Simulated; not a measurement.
Ideal-gas functions of AlBF$_{2}$H$_{2}$S, SMILES `B[S][Al]([F])[F]` at 800 K and 1 bar, from a frequency run at PBE0-D4/def2-TZVP.

Molar mass 109.87 g/mol, point group Cs (symmetry number 1), electronic degeneracy 1, moments of inertia 107.407, 220.203, 263.361 u Å². Harmonic wavenumbers (cm⁻¹, unscaled): 118, 166, 223, 238, 346, 452, 462, 801, 841, 892, 896, 929, 1387, 2271, 2698.

Use S(trans) = R[1.5 ln M + 2.5 ln T − 1.1517]; rotational temperatures θ = 24.2544 K / I; S(rot) = R[ln(√π/σ · √(T³/θAθBθC)) + 1.5]; for each mode x = 1.438777 ν̃/T, S = R[x/(eˣ − 1) − ln(1 − e⁻ˣ)] and H = RT x/(eˣ − 1); 1 cm⁻¹ = 0.0119627 kJ/mol; R = 8.31446 J/(mol·K).

Question: By hand: the entropy, in J/(mol·K).

Answer: Translation 188.0. Rotation: θ = 0.2258, 0.1101, 0.0921 K, giving 125.9. Vibration, mode by mode: 21.22, 18.40, 15.97, 15.43, 12.39, 10.26, 10.09, 5.96, 5.62, 5.22, 5.19, 4.95, 2.58, 0.72, 0.38, in all 134.4. Electronic 0.0. Sum 448.3 J/(mol·K).

Question: By hand: H − E and G − E in kJ/mol, counted from the electronic energy.

Answer: Zero-point energy ½ × 12720 × 0.0119627 = 76.1; thermal vibration 51.7; translation, rotation and pV give 4 RT = 26.6. H − E = 154.4 kJ/mol, and G − E = 154.4 − 800 × 448.3/1000 = -204.2 kJ/mol.

Vibration gives 30 % of the entropy, 21.2 J/(mol·K) of it from the mode under 150 cm⁻¹: soft modes count most, and the harmonic formula is weakest for them. The sum counts one conformer and one mirror image; others add a mixing term.

Wall-clock times of runs on this molecule (7 atoms): PBE0-D4/def2-TZVP relaxation, 31 s; PBE0-D4/def2-TZVP vibrational analysis, 2.1 min. They ran on 2 threads of Intel Xeon Platinum 8375C. The hosts were shared, and the program was a development build.
